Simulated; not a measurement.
The gradient vanishes at this geometry of Cl2Ge.

```xyz
3

Cl    -1.6768    -0.4572     0.0120
Ge     0.0057     0.9349    -0.0193
Cl     1.6711    -0.4777     0.0073
```
Charge 0, spin multiplicity 1.

Q: Is this stationary point a minimum or a saddle point for r2SCAN/def2-TZVP, unrestricted as run? Give the evidence from the Hessian.

A: Minimum. Modes (cm⁻¹): 159, 383, 406. No other multiplicity that converged ends lower. At this point <S²> = 0.00.
